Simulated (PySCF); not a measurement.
Symmetry of computed structures. Theory: PBE0-D3(BJ)/def2-SVP geometry optimisation, gas phase (PySCF). The symmetry is that of the one conformer found, every atom within 0.08 Å of its image; none is proved a minimum here. Atoms past krypton carry def2 core potentials. The geometries of the anions come from a basis without diffuse functions.

Problem. Point group, rotor type and polarity of `[CH3:1][C:2]1=[CH:3][CH:4]=[CH:5][C:6]1([CH3:7])[CH3:8]` with H–C1–C2–C3 0° (nearest H)?

Solution. Cs; asymmetric top; symmetry number 1; 2 operations, which sort the 20 atoms into 15 sets; dipole 0.68 D, in the ab plane, which is the mirror; A, B, C = 2456, 2347, 1634 MHz; heavy atoms equivalent by symmetry: C7/C8.

Problem. `[BH3-:1][P+:2]([CH3:3])([CH3:4])[CH3:5]`: symmetry, top, dipole?

Solution. C3v; prolate symmetric top; symmetry number 3; 6 operations, which sort the 17 atoms into 6 sets; dipole 5.30 D, along the axis; A, B, C = 3461, 3192, 3191 MHz; heavy atoms equivalent by symmetry: C3/C4/C5.

Problem. Point group, rotor type and polarity of `[H][Pd+]1234(<-[PH3])<-[cH]5[cH]->1[cH]->2[cH-]->3[cH]->45` (PdCpH(PH3))?

Solution. Cs; near-prolate asymmetric top; symmetry number 1; 2 operations, which sort the 16 atoms into 11 sets; dipole 2.82 D, in the ab plane, which is the mirror; A, B, C = 3692, 1101, 1066 MHz.

Problem. Point group, rotor type and polarity of `[O:1]=[N+:2]([O-:3])[c:4]1[cH:5][cH:6][c:7]([O-:8])[cH:9][cH:10]1` (charge -1)?

Solution. C2v; near-prolate asymmetric top; symmetry number 2; 4 operations, which sort the 14 atoms into 9 sets; dipole about the centre of mass 1.39 D, along a, the twofold axis; A, B, C = 3966, 840.5, 693.5 MHz; heavy atoms equivalent by symmetry: O1/O3, C5/C10, C6/C9.

Problem. `[Se:1]=[PH:2]1[CH2:3][CH2:4]1`: symmetry, top, dipole?

Solution. Cs; near-prolate asymmetric top; symmetry number 1; 2 operations, which sort the 9 atoms into 6 sets; dipole 4.13 D, in the ac plane, which is the mirror; A, B, C = 13086, 1703, 1689 MHz; heavy atoms equivalent by symmetry: C3/C4.

Cost: 5 timed runs behind this (PBE0-D3(BJ)/def2-SVP geometry optimisation; inputs of 9 to 20 atoms) took 26 s to 15 min of wall time each (median 1.8 min), on one thread of various Arm Neoverse and Intel Xeon processors (where recorded). Some hosts were shared with other jobs, which can slow a run.
